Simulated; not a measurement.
The numbers below are computed, except where a source is named.
Question: Coulomb parameter of the 5d shell of the mercury ion Hg3+ in the model configuration [Xe] 4f14 5d7.5 6s1.5, as a second difference U = [E(n + 0.25) + E(n - 0.25) - 2 E(n)] / (0.25)^2 with all orbitals relaxed. "Bare": the charge of the atom changes with n. "Screened": the 6s shell takes up the change at fixed total charge, which measures U(5d,5d) + U(6s,6s) - 2 U(5d,6s). Level of theory: scalar-relativistic Kohn-Sham, BLYP, spin-unpolarised, spherical densities, point nucleus (a radial shooting solver on a logarithmic mesh with Libxc functionals). Estimate both.

Answer: U(bare) = 14.558 eV, U(screened by 6s) = 1.605 eV, against the Slater integral F0(5d,5d) = 18.202 eV with frozen orbitals.

Time and hardware: 5 timed runs behind this needed 0.16 s of wall time each, on one thread (processor not recorded).
